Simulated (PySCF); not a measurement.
Intended: C₆H₁₂Sn (SMILES C=[CH][Sn]([CH3])([CH3])[CH]=C), singlet, geometry from GFN2-xTB (such geometries of metal compounds can be far from the true shape) (all electrons, no relativity), CASSCF(4,5)/STO-3G in PySCF.

The PySCF input:
```python
from pyscf import gto, scf, mcscf
import numpy

mol = gto.M(
    atom='''
C    -2.202542   -1.291244    1.632375
C    -1.299496   -0.330337    1.614209
Sn   -0.051748    0.170486   -0.093912
C    -0.499754    2.231767   -0.714689
C    -0.452762   -1.212380   -1.750387
C     2.040458    0.056289    0.483717
C     2.948220   -0.690727   -0.114066
H    -2.801602   -1.496266    2.508209
H    -2.390414   -1.920722    0.778391
H    -1.154819    0.268470    2.503218
H    -1.544154    2.317570   -0.990812
H     0.110241    2.502570   -1.568495
H    -0.296993    2.929532    0.089333
H    -0.236977   -2.233451   -1.457734
H     0.162366   -0.960950   -2.606609
H    -1.493265   -1.150574   -2.047276
H     2.337643    0.668267    1.324519
H     2.711853   -1.321240   -0.955060
H     3.978779   -0.707740    0.210971
''',
    basis='sto-3g',
    charge=0,
    spin=0,
    verbose=4,
)

mf = scf.RHF(mol)
mf.kernel()
mc = mcscf.CASSCF(mf, 4, 5)
mc.fix_spin_(ss=0.0)
mc.kernel()
occ = numpy.linalg.eigvalsh(mc.fcisolver.make_rdm1(mc.ci, mc.ncas, mc.nelecas))[::-1]
ss = mc.fcisolver.spin_square(mc.ci, mc.ncas, mc.nelecas)[0]
print('natural occupations', occ.round(4), ' <S^2>', round(ss, 4))
```

What the program printed (banner, timings and long lists left out):

```
******** <class 'pyscf.scf.hf.RHF'> ********
method = RHF
initial guess = minao
damping factor = 0
level_shift factor = 0
DIIS = <class 'pyscf.scf.diis.CDIIS'>
diis_start_cycle = 1
diis_space = 8
diis_damp = 0
SCF conv_tol = 1e-09
SCF conv_tol_grad = None
SCF max_cycles = 50
direct_scf = True
direct_scf_tol = 1e-13
Set gradient conv threshold to 3.16228e-05
Initial guess from minao.
init E= -6178.47557993421
  HOMO = -0.426358507228698  LUMO = -0.0723673487209128  gap/eV = 9.63259
cycle= 1 E= -6194.4921513856  delta_E=  -16  |g|= 0.638  |ddm|= 5.23
  HOMO = -0.210014814268699  LUMO = 0.335372371449855  gap/eV = 14.84074
cycle= 2 E= -6194.66642292549  delta_E= -0.174  |g|= 0.235  |ddm|= 1.31
  HOMO = -0.291278283561696  LUMO = 0.310279577604559  gap/eV = 16.36922
cycle= 3 E= -6194.68125728646  delta_E= -0.0148  |g|= 0.0736  |ddm|= 0.359
  HOMO = -0.29935692470639  LUMO = 0.30783454610195  gap/eV = 16.52252
cycle= 4 E= -6194.6833510522  delta_E= -0.00209  |g|= 0.0132  |ddm|= 0.11
  HOMO = -0.300592801480021  LUMO = 0.306659714297091  gap/eV = 16.52418
cycle= 5 E= -6194.68343902404  delta_E= -8.8e-05  |g|= 0.00367  |ddm|= 0.0275
  HOMO = -0.300197078679117  LUMO = 0.30723009053758  gap/eV = 16.52894
cycle= 6 E= -6194.68344689253  delta_E= -7.87e-06  |g|= 0.00133  |ddm|= 0.00772
  HOMO = -0.300310685733939  LUMO = 0.307090322377797  gap/eV = 16.52822
cycle= 7 E= -6194.68344801713  delta_E= -1.12e-06  |g|= 0.000181  |ddm|= 0.00379
  HOMO = -0.300347857948312  LUMO = 0.307061521185078  gap/eV = 16.52845
cycle= 8 E= -6194.68344803422  delta_E= -1.71e-08  |g|= 2.73e-05  |ddm|= 0.00042
  HOMO = -0.300342368453384  LUMO = 0.307068539278862  gap/eV = 16.52849
cycle= 9 E= -6194.68344803463  delta_E= -4.16e-10  |g|= 4.27e-06  |ddm|= 7.28e-05
  HOMO = -0.300342563677732  LUMO = 0.30706848103628  gap/eV = 16.52850
Extra cycle  E= -6194.68344803466  delta_E= -2.36e-11  |g|= 1.75e-06  |ddm|= 8.15e-06
converged SCF energy = -6194.68344803466
Traceback (most recent call last):
  File "input.py", line 36, in <module>
  File "site-packages/pyscf/mcscf/mc1step.py", line 870, in kernel
  File "site-packages/pyscf/mcscf/casci.py", line 875, in check_sanity
  File "site-packages/pyscf/mcscf/casci.py", line 825, in ncore
AssertionError
```

Why isn't this the intended calculation, and what should change?

The numbers of orbitals and electrons are swapped; PySCF takes orbitals first. The run stops with an error: `AssertionError`. Mend: CASSCF(mf, 5, 4).
```diff
 mf.kernel()
-mc = mcscf.CASSCF(mf, 4, 5)
+mc = mcscf.CASSCF(mf, 5, 4)
 mc.fix_spin_(ss=0.0)
```
The mended run converges to -6194.76700 Eh.
